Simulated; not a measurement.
A nudged elastic band was laid between two geometries of ClHMgO + H4Si (9 atoms, charge 0, multiplicity 1).

The calculation used RKS B3LYP-D4/def2-SVP.

| Property | Result |
| --- | --- |
| movable images | 5 |
| climbing image | yes |
| spring | 5.0 eV/Å² |
| optimiser | quadratic models (default) |
| start path | through a guess of the saddle point |
| force threshold | 0.05 eV/Å |
| iteration limit | 60 |
| end points | relaxed |

First end point:

```xyz
9
Properties=species:S:1:pos:R:3
Mg -1.368 -1.078 -0.078
O -1.785 -1.757 1.497
Cl -1.296 -0.553 -2.232
H 0.361 0.170 0.445
Si 1.255 1.083 -0.358
H -1.766 -1.943 2.433
H 1.955 0.277 -1.387
H 2.222 1.642 0.628
H 0.422 2.159 -0.948
```

Last end point:

```xyz
9
Properties=species:S:1:pos:R:3
Mg -0.701 -0.411 -0.603
O -1.031 -1.140 1.304
Cl -2.441 -1.599 -1.403
H -0.650 -1.047 2.188
Si 1.301 1.206 -0.705
H -1.789 -1.747 1.335
H 2.439 0.731 -1.563
H 1.907 1.427 0.655
H 0.965 2.581 -1.208
```

What changes between the two ends?

Bonds broken: H4–Si5. Bonds formed: Mg1–Si5, O2–H4. ClHMgO + H4Si becomes ClH5MgOSi.

Give the energies along the band, and the barrier.

The run converged. The highest image is number 3 of 0 to 6, 25.3 kcal/mol above the first end and 22.6 kcal/mol above the last; the last end lies 2.7 kcal/mol above the first. A vibrational analysis at the climbing image gives one clearly imaginary mode, 1228i cm⁻¹: a first-order saddle point. The orbitals stay closed-shell, which can raise the energy where a bond breaks towards radicals; this wasn't checked here.

```json
{"image": "0", "path coordinate (Å)": "0.00", "energy (kcal/mol)": "0.0", "H4–Si5 (Å)": "1.51", "Mg1–Si5 (Å)": "3.41", "O2–H4 (Å)": "3.07"}
{"image": "1", "path coordinate (Å)": "0.90", "energy (kcal/mol)": "0.9", "H4–Si5 (Å)": "1.50", "Mg1–Si5 (Å)": "3.49", "O2–H4 (Å)": "2.84"}
{"image": "2", "path coordinate (Å)": "1.80", "energy (kcal/mol)": "5.5", "H4–Si5 (Å)": "1.51", "Mg1–Si5 (Å)": "3.36", "O2–H4 (Å)": "2.18"}
{"image": "3", "path coordinate (Å)": "2.70", "energy (kcal/mol)": "25.3", "H4–Si5 (Å)": "1.85", "Mg1–Si5 (Å)": "2.88", "O2–H4 (Å)": "1.27"}
{"image": "4", "path coordinate (Å)": "3.76", "energy (kcal/mol)": "7.7", "H4–Si5 (Å)": "2.62", "Mg1–Si5 (Å)": "2.61", "O2–H4 (Å)": "0.98"}
{"image": "5", "path coordinate (Å)": "4.81", "energy (kcal/mol)": "3.3", "H4–Si5 (Å)": "3.36", "Mg1–Si5 (Å)": "2.58", "O2–H4 (Å)": "0.97"}
{"image": "6", "path coordinate (Å)": "5.87", "energy (kcal/mol)": "2.7", "H4–Si5 (Å)": "4.15", "Mg1–Si5 (Å)": "2.58", "O2–H4 (Å)": "0.97"}
```

What is the geometry of the highest image?


```xyz
9
Properties=species:S:1:pos:R:3
Mg -1.175 -0.788 -0.704
O -0.987 -1.044 1.148
Cl -2.186 -1.176 -2.624
H -0.060 -0.231 0.844
Si 1.082 0.886 -0.083
H -1.165 -1.381 2.035
H 2.048 0.308 -1.073
H 1.879 1.261 1.128
H 0.563 2.164 -0.670
```

What are the harmonic wavenumbers there?

1228i, 23, 74, 95, 135, 196, 266, 342, 358, 448, 601, 696, 876, 916, 940, 953, 1532, 2178, 2184, 2188, 3851 cm⁻¹.

Run time: 3.2 min on 2 threads of Arm Neoverse V2 (shared host), peak memory 0.19 GiB.
